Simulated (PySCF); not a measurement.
Br$_{2}$Zn (SMILES [Br][Zn][Br]), singlet, geometry from GFN2-xTB (such geometries of metal compounds can be far from the true shape).

PySCF was given this input:
```python
from pyscf import gto, scf, dft

mol = gto.M(
    atom='''
Zn   -0.00812161   -0.01195013   -0.01326557
Br   -0.24664341    1.76351145   -1.42520509
Br    0.25360479   -1.75326848    1.43657557
''',
    basis='cc-pvdz',
    verbose=4,
)

mf = dft.RKS(mol)
mf.xc = 'revpbe'
mf = mf.density_fit(auxbasis='def2-universal-jkfit')
mf.kernel()
```

### Question
Predict the dipole moment from DF-REVPBE/cc-pVDZ in PySCF.

### Answer
0.07 D. It is not zero only because this input geometry is slightly bent; the exactly linear, symmetric molecule has no dipole moment.

### Question
What number of basis functions does DF-REVPBE/cc-pVDZ give?

### Answer
97

### Question
Predict the HOMO energy from DF-REVPBE/cc-pVDZ.

### Answer
-7.14 eV

### Question
Roughly what does it cost on one core?

### Answer
around 10 core-seconds (rough).
